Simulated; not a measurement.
Consider the ligand exchange at the Al–O bond: `C[SiH](F)[O][AlH2]` + `CCN` → `CC[NH][AlH2]` + `C[SiH](O)F`.

Calculated with an electronic-structure code (gas phase, PBE0-D4/def2-TZVP geometries, no zero-point term in ΔE). CCSD(T)/CBS adds triple-zeta CCSD(T) − MP2 to the extrapolated MP2 energy (def2 sets, frozen cores). Functionals use def2-TZVPP. Each species was taken in one conformer, which may not be the lowest.

`C[SiH](F)[O][AlH2]`:

Cartesian coordinates in Å:
```
C 0.124 -1.049 -1.586
Si -0.461 0.459 -0.691
F -2.058 0.394 -0.595
O 0.152 0.530 0.799
Al 0.453 0.649 2.455
H 1.212 -1.037 -1.687
H -0.311 -1.099 -2.587
H -0.160 -1.956 -1.047
H -0.141 1.714 -1.412
H -0.774 0.672 3.448
H 1.964 0.722 2.904
```

`CCN`:

Cartesian coordinates in Å:
```
C -0.343 -0.098 1.012
C 0.189 -0.516 -0.351
N 0.388 0.560 -1.309
H -0.465 -0.959 1.675
H -1.316 0.393 0.918
H 0.340 0.605 1.499
H -0.491 -1.244 -0.804
H 1.145 -1.035 -0.229
H 1.037 1.244 -0.939
H -0.484 1.050 -1.473
```

`CC[NH][AlH2]`:

Cartesian coordinates in Å:
```
C 1.339 0.292 -1.041
C 0.513 0.607 0.194
N -0.273 -0.518 0.658
Al -2.032 -0.663 0.762
H 1.924 1.160 -1.356
H 0.695 -0.011 -1.870
H 2.038 -0.527 -0.844
H 1.179 0.967 0.990
H -0.170 1.434 -0.026
H 0.311 -1.300 0.920
H -2.627 -2.030 1.296
H -2.896 0.588 0.316
```

`C[SiH](O)F`:

Z-matrix (Å, degrees):
```
C
Si 1 1.851
H 1 1.093 2 110.5
H 1 1.093 2 110.6 3 -119.8
H 1 1.093 2 111.4 3 119.7
O 2 1.634 1 113.2 3 179.7
F 2 1.601 1 107.2 3 -59.2
H 2 1.477 1 113.7 3 59.6
H 6 0.958 2 119.0 1 51.4
```

CCSD(T)/CBS gives +0.69 eV.

(1) Another level gave +0.67 eV. Which?
A. HF/def2-TZVPP
B. PBE/def2-TZVPP
C. r2SCAN-D4/def2-TZVPP
D. CCSD/def2-TZVPP

Largest T1 diagnostic among the species: 0.012.

Results:

(1) C. r2SCAN-D4 0.67, PBE 0.59, HF/def2-TZVPP 0.85, CCSD/def2-TZVPP 0.71 eV.

In def2-TZVPP, CCSD(T) changes the Hartree–Fock value by −0.17 eV (the triples alone add −0.03 eV) and MP2 changes it by −0.18 eV. From PBE to PBE0 (25 % exact exchange), in def2-TZVPP and without D4, ΔE moves by +0.05 eV.

CCSD(T)/CBS has its own doubt, a few kJ/mol and more with outer-core shells, so smaller differences from it don't rank the levels.

Wall times of runs on species here (9 to 12 atoms): PBE0-D4/def2-TZVPP single point (4 runs), 1.2 to 4.5 s each on 2 to 4 threads; r2SCAN-D4/def2-TZVPP single point (4 runs), 2 to 8 s each on 2 to 4 threads; PBE0-D4/def2-TZVP relaxation (4 runs), 7.5 to 79 s each on 2 to 4 threads; CCSD(T)/def2-TZVPP single point (4 runs), 19 s to 10 min each on 2 to 4 threads; PBE0-D4/def2-TZVP vibrational analysis (3 runs), 47 s to 3.7 min each on 2 threads. They ran on Arm Neoverse V1 or Arm Neoverse V2 (where recorded). Some hosts were shared with other jobs. The program was a development build.
